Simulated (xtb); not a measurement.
xtb input (GFN2-xTB):

```bash
xtb mol.xyz --gfn 2 --ohess tight --chrg 0 --uhf 2
```
mol.xyz:
```
4

B      0.03552497     0.01156125     0.02599728
H     -1.16454523    -0.09997771    -0.28267679
H      0.42130162    -0.59772141     0.90072273
H      0.71492917     0.68139491    -0.62977954
```

Output:

```
-----------------------------------------------------------
     |                   =====================                   |
     |                           x T B                           |
     |                   =====================                   |
     |                         S. Grimme                         |
     |          Mulliken Center for Theoretical Chemistry        |
     |                    University of Bonn                     |
      -----------------------------------------------------------

   xtb is free software: you can redistribute it and/or modify it under
   the terms of the GNU Lesser General Public License as published by
   the Free Software Foundation, either version 3 of the License, or
   (at your option) any later version.

   xtb is distributed in the hope that it will be useful,
   but WITHOUT ANY WARRANTY; without even the implied warranty of
   MERCHANTABILITY or FITNESS FOR A PARTICULAR PURPOSE.  See the
   GNU Lesser General Public License for more details.

   Cite this work as:
   * C. Bannwarth, E. Caldeweyher, S. Ehlert, A. Hansen, P. Pracht,
     J. Seibert, S. Spicher, S. Grimme, WIREs Comput. Mol. Sci., 2020, 11,
     e01493. DOI: 10.1002/wcms.1493

   for GFN2-xTB:
   * C. Bannwarth, S. Ehlert and S. Grimme., J. Chem. Theory Comput., 2019,
     15, 1652-1671. DOI: 10.1021/acs.jctc.8b01176
   for GFN1-xTB:
   * S. Grimme, C. Bannwarth, P. Shushkov, J. Chem. Theory Comput., 2017,
     13, 1989-2009. DOI: 10.1021/acs.jctc.7b00118
   for GFN0-xTB:
   * P. Pracht, E. Caldeweyher, S. Ehlert, S. Grimme, ChemRxiv, 2019, preprint.
     DOI: 10.26434/chemrxiv.8326202.v1
   for GFN-FF:
   * S. Spicher and S. Grimme, Angew. Chem. Int. Ed., 2020, 59, 15665-15673.
     DOI: 10.1002/anie.202004239

   for ALPB and GBSA implicit solvation:
   * S. Ehlert, M. Stahn, S. Spicher, S. Grimme, J. Chem. Theory Comput.,
     2021, 17, 4250-4261. DOI: 10.1021/acs.jctc.1c00471

   for ddCOSMO and CPCM-X implicit solvation:
   * M. Stahn, S. Ehlert, S. Grimme, J. Phys. Chem. A,
     2023, XX, XXXX-XXXX. DOI: 10.1021/acs.jpca.3c04382

   for DFT-D4:
   * E. Caldeweyher, C. Bannwarth and S. Grimme, J. Chem. Phys., 2017,
     147, 034112. DOI: 10.1063/1.4993215
   * E. Caldeweyher, S. Ehlert, A. Hansen, H. Neugebauer, S. Spicher,
     C. Bannwarth and S. Grimme, J. Chem. Phys., 2019, 150, 154122.
     DOI: 10.1063/1.5090222
   * E. Caldeweyher, J.-M. Mewes, S. Ehlert and S. Grimme, Phys. Chem. Chem. Phys.
     2020, 22, 8499-8512. DOI: 10.1039/D0CP00502A

   for sTDA-xTB:
   * S. Grimme and C. Bannwarth, J. Chem. Phys., 2016, 145, 054103.
     DOI: 10.1063/1.4959605

   in the mass-spec context:
   * V. Asgeirsson, C. Bauer and S. Grimme, Chem. Sci., 2017, 8, 4879.
[...]
molecular quadrupole (traceless):
                xx          xy          yy          xz          yz          zz
 q only:        0.094      -0.295       0.190       0.461       0.127      -0.284
  q+dip:        0.398      -0.544      -0.240       0.100      -0.502      -0.158
Molecule has the following symmetry elements: (sigma)
It seems to be the Cs point group
   full:        0.477      -0.897      -0.098       0.555      -0.351      -0.379

           -------------------------------------------------
          |                Geometry Summary                 |
           -------------------------------------------------

      molecular mass/u    :       13.8348503
   center of mass at/Å    :        0.0999497       0.1842358       0.0781751
  moments of inertia/u·Å² :        0.1717337E+01   0.2854497E+01   0.3888395E+01
rotational constants/cm⁻¹ :        0.9816148E+01   0.5905640E+01   0.4335371E+01

 * 3 selected distances

     #   Z          #   Z                                           value/Å
     1   5 B        2   1 H                                       1.2119219 (max)
     1   5 B        3   1 H                                       1.2117490
     1   5 B        4   1 H                                       1.1725223 (min)

 * 1 distinct bonds (by element types)

   Z      Z             #   av. dist./Å        max./Å        min./Å
   1 H    5 B           3     1.1987311     1.2119219     1.1725223

           -------------------------------------------------
          |               Frequency Printout                |
           -------------------------------------------------
 projected vibrational frequencies (cm⁻¹)
eigval :       -0.00    -0.00    -0.00     0.00     0.00     0.00
eigval :      471.72   715.64  1118.41  2034.34  2200.53  2620.29
 reduced masses (amu)
   1:  4.02   2:  6.22   3:  6.18   4:  7.11   5:  4.97   6:  1.29   7:  1.89   8:  2.92
   9:  1.63  10:  1.81  11:  1.66  12:  1.79
 IR intensities (km·mol⁻¹)
   1: 24.61   2:  9.18   3:  4.25   4:  2.77   5:  9.70   6: 19.05   7:  5.54   8:  0.56
   9:  3.41  10:  0.98  11: 50.94  12:145.90
 Raman intensities (Ä⁴*amu⁻¹)
   1:  0.00   2:  0.00   3:  0.00   4:  0.00   5:  0.00   6:  0.00   7:  0.00   8:  0.00
   9:  0.00  10:  0.00  11:  0.00  12:  0.00
 output can be read by thermo (or use thermo option).
 writing <g98.out> molden fake output.
 recommended (thermochemical) frequency scaling factor: 1.0
           -------------------------------------------------
          |             Thermodynamic Functions             |
           -------------------------------------------------

cs  symmetry found (for desy threshold:  0.10E+00) used in thermo

          ...................................................
          :                      SETUP                      :
          :.................................................:
          :  # frequencies                           6      :
          :  # imaginary freq.                       0      :
          :  linear?                             false      :
          :  only rotor calc.                    false      :
          :  symmetry                               cs      :
          :  rotational number                       1      :
          :  scaling factor                  1.0000000      :
          :  rotor cutoff                   50.0000000 cm⁻¹ :
          :  imag. cutoff                  -20.0000000 cm⁻¹ :
          :.................................................:

    mode    ω/cm⁻¹     T·S(HO)/kcal·mol⁻¹    T·S(FR)/kcal·mol⁻¹   T·S(vib)
   ------------------------------------------------------------------------
   ------------------------------------------------------------------------

   temp. (K)  partition function   enthalpy   heat capacity  entropy
                                   cal/mol     cal/K/mol   cal/K/mol   J/K/mol
 298.15  VIB   1.16                  236.192      2.394      1.081
         ROT   334.                  888.752      2.981     14.526
         INT   386.                 1124.944      5.375     15.607
         TR   0.498E+26             1481.254      4.968     33.807
         TOT                        2606.1979    10.3430    49.4136   206.7465

       T/K    H(0)-H(T)+PV         H(T)/Eh          T*S/Eh         G(T)/Eh
   ------------------------------------------------------------------------
    298.15    0.415324E-02    0.250234E-01    0.234780E-01    0.154537E-02
Note: The following floating-point exceptions are signalling: IEEE_DENORMAL
normal termination of xtb
   ------------------------------------------------------------------------

         :::::::::::::::::::::::::::::::::::::::::::::::::::::
         ::                  THERMODYNAMIC                  ::
         :::::::::::::::::::::::::::::::::::::::::::::::::::::
         :: total free energy          -2.572168623258 Eh   ::
         ::.................................................::
         :: total energy               -2.573713998033 Eh   ::
         :: zero point energy           0.020870127626 Eh   ::
         :: G(RRHO) w/o ZPVE           -0.019324752851 Eh   ::
         :: G(RRHO) contrib.            0.001545374775 Eh   ::
         :::::::::::::::::::::::::::::::::::::::::::::::::::::

optimized geometry written to: xtbopt.xyz

           -------------------------------------------------
          | TOTAL ENERGY               -2.573713998033 Eh   |
          | TOTAL ENTHALPY             -2.548690629757 Eh   |
          | TOTAL FREE ENERGY          -2.572168623258 Eh   |
          | GRADIENT NORM               0.000050119442 Eh/α |
          | HOMO-LUMO GAP              10.331895024002 eV   |
           -------------------------------------------------

------------------------------------------------------------------------
------------------------------------------------------------------------
 total:
 SCF:
 ANC optimizer:
 analytical hessian:
```
